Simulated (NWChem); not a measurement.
```json
[
 {"": "A", "SMILES": "C[Si]I", "formula": "CH3ISi, singlet", "geometry optimised at": "PBE0/def2-SVP"},
 {"": "B", "SMILES": "[HfH4]", "formula": "HfH4", "geometry optimised at": "PBE0/def2-SVP"},
 {"": "C", "SMILES": "C[Si]Cl", "formula": "CH3ClSi, singlet", "geometry optimised at": "PBE0/def2-SVP"},
 {"": "D", "SMILES": "[SnH4]", "formula": "SnH4", "geometry optimised at": "PBE0/def2-SVP"}
]
```

**Question.** Rank by vertical ionisation energy (ΔSCF), lowest first, as NWChem gives it at PBE0/def2-SVP; def2 core potentials past Kr.

**Answer.** A (8.59 eV), C (8.86 eV), B (10.59 eV), D (11.47 eV)
